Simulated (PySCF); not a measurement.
Point-charge models of `N#C[CH2][GeH2][O][SiH3]` against its computed dipole.

Coordinates (PBE0-D3(BJ)/def2-SVP, Å) and charges (e) from the PBE0/pcSseg-1 density (PySCF):

```
atom       x       y       z  Mulliken      IAO  Hirshfeld  ESP-fitted
  N1  -1.441   1.980   1.578   -0.2522  -0.2551    -0.2299     -0.4868
  C2  -1.641   0.947   1.093   +0.0696  +0.1336    +0.0738     +0.4487
  C3  -1.843  -0.331   0.446   -0.4905  -0.5613    -0.1250     -0.5725
 Ge4  -0.563  -0.599  -1.034   +0.7358  +0.9035    +0.4556     +0.6259
  O5   1.026  -0.782  -0.284   -0.8497  -0.8457    -0.3305     -0.4904
 Si6   2.325   0.192   0.086   +0.7084  +0.8412    +0.3700     +0.5539
  H7  -1.692  -1.147   1.170   +0.1982  +0.1929    +0.0694     +0.2134
  H8  -2.872  -0.406   0.059   +0.1920  +0.1883    +0.0671     +0.1907
  H9  -0.573   0.621  -1.971   +0.0097  -0.0951    -0.0564     -0.0774
 H10  -0.887  -1.917  -1.751   +0.0075  -0.0903    -0.0548     -0.0822
 H11   1.866   1.517   0.601   -0.0954  -0.1358    -0.0791     -0.0949
 H12   3.134  -0.503   1.126   -0.1146  -0.1287    -0.0758     -0.1042
 H13   3.169   0.412  -1.129   -0.1187  -0.1476    -0.0843     -0.1241
```

Q: What dipole does each set of charges give (1 e·Å = 4.803 D), and what does the density give?

A: The full density gives (-1.14, -2.86, -2.25) D, 3.81 D in size; dipole vectors point from the negative to the positive end.

```csv
scheme,μx,μy,μz,size (D),share of the full size (%),angle to the full dipole (°)
Mulliken,-1.44,-1.73,-4.04,4.62,121,27
IAO,-0.46,-1.43,-2.91,3.28,86,27
Hirshfeld,-0.85,-2.12,-2.06,3.07,81,6
ESP-fitted,-1.14,-2.83,-2.26,3.80,100,0
```

Q: Which set comes closest?

A: Length of the difference vector: ESP-fitted 0.03 D, Hirshfeld 0.82 D, IAO 1.72 D, Mulliken 2.13 D. Closest: ESP-fitted. The schemes that divide the density aren't constrained to reproduce the dipole.

Q: What is left for the Hirshfeld atoms' own dipoles?

A: The Hirshfeld atoms' densities add up to the full density, so μ = Σ q r + Σ (atomic dipoles). The atomic dipoles sum to (-1.14, -2.86, -2.25) − (-0.85, -2.12, -2.06) = (-0.29, -0.74, -0.19) D, 0.82 D in size.

Q: With the origin at the mean of the coordinates, (0.000, -0.001, -0.001) Å, which are the largest single terms, by size, of the IAO dipole along the direction of the full one?

A: Ge4 +5.33, Si6 -3.61, N1 +2.43, O5 -1.80, C3 -1.44 D; all 13 atoms together +2.93 D. The single terms depend on the origin, their sum doesn't.

Q: Give the size of the full dipole in other units.

A: 3.81 D = 1.501 au = 0.794 e·Å = 12.72 × 10⁻³⁰ C·m.

Isolated species at its PBE0-D3(BJ)/def2-SVP geometry (one conformer only). The calculation is non-relativistic, for germanium too.

The values belong to the conformer `[N:1]#[C:2][CH2:3][GeH2:4][O:5][SiH3:6]`: C2–C3–Ge4–O5 69°, C3–Ge4–O5–Si6 -95°.

Timing: the PBE0/pcSseg-1 NMR shielding run behind this (13 atoms in its input) took 29 s (wall time) on one thread of Arm Neoverse V2, with a peak memory of 0.95 GiB. The host was shared, so the time is rough.
